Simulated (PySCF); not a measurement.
Constitutional and geometric isomers with formula CH7B2N. All species are isolated molecules in the gas phase. One relaxed conformer stands for each flexible species; it need not be the lowest. Strings in code marks are SMILES.

Method: ωB97X-D3(BJ)/def2-TZVP // B3LYP-D3(BJ)/def2-TZVP (PySCF). Delta-SCF ions had no search for a lower state. Excitations are Tamm–Dancoff values on a coarser integration grid. The basis has no diffuse functions, so Rydberg states are missing or too high.

| species | S1–T1 gap (TDA) (eV) | vertical ionisation energy (Delta-SCF) (eV) | S1 oscillator strength |
|---|---|---|---|
| `B(B)CN` | … | 9.15 | 0.001 |
| `BCNB` | 0.41 | 10.08 | … |
| `BNBC` (B–N–B–C torsion 180°) | … | 11.60 | … |
| `CN(B)B` | 0.65 | 10.97 | … |
| `BC(B)N` | 0.41 | 9.44 | 0.032 |
| `BCBN` | 0.58 | 10.80 | 0.005 |
| `BBNC` | 0.72 | 10.07 | 0.009 |
| `CBBN` (C–B–B–N torsion 93°) | 0.69 | 9.93 | … |

Problem. What belongs in the gaps?

Solution. 
- `B(B)CN`, S1–T1 gap (TDA) (eV): 0.49
- `BCNB`, S1 oscillator strength: 0.007
- `BNBC` (B–N–B–C torsion 180°), S1–T1 gap (TDA) (eV): 0.55
- `BNBC` (B–N–B–C torsion 180°), S1 oscillator strength: 0.001
- `CN(B)B`, S1 oscillator strength: 0.001
- `CBBN` (C–B–B–N torsion 93°), S1 oscillator strength: 0.006
